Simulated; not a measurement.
Reactions of CH5FSeSi (`FC[SiH2][SeH]`).

Computed with an electronic-structure code on PBE0-D4/def2-TZVP structures; ΔE is electronic, products minus reactants. CBS: MP2 limit from def2 TZ/QZ plus the TZ coupled-cluster correction, frozen cores. This one scheme is used for every species. Functionals use def2-TZVPP. def2 core potentials past Kr. For Br, I, Se outer-core shells are correlated without core-valence functions, which leaves a few kJ/mol of doubt a bond. Scalar relativity is left out up to krypton. Each species was taken in one conformer, which may not be the lowest.

| reaction | CCSD(T)/CBS(def2) (kJ/mol) |
| --- | --- |
| `FC[SiH2][SeH]` + `CCOC` → `COCCCF` + `[SiH3][SeH]` | 6 |
| `FC[SiH2][SeH]` + H₂S → `S[SiH2][SeH]` + `CF` | ? |
| `FC[SiH2][SeH]` + `C[SiH2]O` → `C[SiH](O)[SeH]` + `FC[SiH3]` | -17 |
| `FC[SiH2][SeH]` + CH₃OH → `OC[SiH2][SeH]` + `CF` | -6 |
| `FC[SiH2][SeH]` + H₂O → `OC[SiH2][SeH]` + H–F | ? |
| `FC[SiH2][SeH]` + HBr → `FC[SiH2]Br` + H₂Se | -35 |
| `FC[SiH2][SeH]` + HI → `FC[SiH2]I` + H₂Se | ? |
| `FC[SiH2][SeH]` + H–F → `FC[SiH2]F` + H₂Se | -66 |
| `FC[SiH2][SeH]` + CH₃OH → `CO[SiH2][SeH]` + `CF` | -114 |
| `FC[SiH2][SeH]` + `[NH2][AlH2]` → `[NH2][AlH][SeH]` + `FC[SiH3]` | -62 |

Question: Fill in the missing values. (An estimate is asked.)

Answer: the program gave: `FC[SiH2][SeH]` + H₂S → `S[SiH2][SeH]` + `CF`: -80.0 kJ/mol; `FC[SiH2][SeH]` + H₂O → `OC[SiH2][SeH]` + H–F: -2.6 kJ/mol; `FC[SiH2][SeH]` + HI → `FC[SiH2]I` + H₂Se: -25.4 kJ/mol.

Largest T1 diagnostic: 0.011, for `FC[SiH2]F`.

Wall times of runs on species here (2 to 15 atoms): PBE0-D4/def2-TZVPP single point (23 runs), 0.15 to 4.3 s each; PBE0-D4/def2-TZVP relaxation (23 runs), 0.6 to 47 s each; CCSD(T)/def2-TZVPP single point (23 runs), 0.25 s to 5 min each; PBE0-D4/def2-TZVP vibrational analysis (22 runs), 0.8 s to 5.2 min each. They ran on 2 to 8 threads of various AMD EPYC, Arm Neoverse and Intel Xeon processors (where recorded). Some hosts were shared, and the program was a development build.
